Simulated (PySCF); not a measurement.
SnH2Me(SiH3), CH₈SiSn.
SMILES: `[H][Sn]([H])([CH3])[SiH3]`

The closed-shell ground state was solved at several levels (PySCF, density fitting, gas phase). Geometry: PBE0-D3(BJ)/def2-SVP; no solvent, vibrations or thermal averaging. Atoms past krypton carry effective core potentials; spin–orbit coupling is left out.

| level | basis functions | total energy (Eh) | HOMO (eV) | LUMO (eV) | gap (eV) | dipole (D) |
| --- | --- | --- | --- | --- | --- | --- |
| PBE0/pcSseg-1 (def2-TZVP on Sn) | 131 | -546.5011 | -7.75 | 0.02 | 7.77 | 0.76 |
| wB97X-D/def2-SVPD | 140 | -546.6201 | -9.47 | 1.46 | 10.93 | 0.70 |

Problem. Estimate the row for KT2/pcSseg-1 (def2-TZVP on Sn), a basis of 131 functions; the other rows only guide the guess.

Solution. Total energy -551.1739 Eh, HOMO -6.76 eV, LUMO -0.84 eV, gap 5.92 eV, dipole 0.80 D.

Problem. Over all these levels, which gives the widest orbital gap and which the narrowest?

Solution. wB97X-D/def2-SVPD (range-separated hybrid) has the widest, 10.93 eV, and KT2/pcSseg-1 (def2-TZVP on Sn) (GGA) the narrowest, 5.92 eV. Functional and basis both differ between the two, so the spread mixes both effects.

Problem. How far do the dipole and the HOMO energy spread over the levels?

Solution. The dipole runs from 0.70 to 0.80 D (mean 0.76 D) and the HOMO from -9.47 to -6.76 eV.

The pairwise dispersion term of wB97X-D wasn't added to the energies; at a given geometry it leaves orbitals and properties as they are.

Wall time of the runs with 11 atoms in the input: PBE0/pcSseg-1 Sn:def2-TZVP NMR shielding, 14 s; KT2/pcSseg-1 Sn:def2-TZVP NMR shielding, 15 s; TDDFT wB97X-D/def2-SVPD, 60 s. They ran on one thread (processor not recorded). The times give a sense of scale, and aren't a controlled comparison.
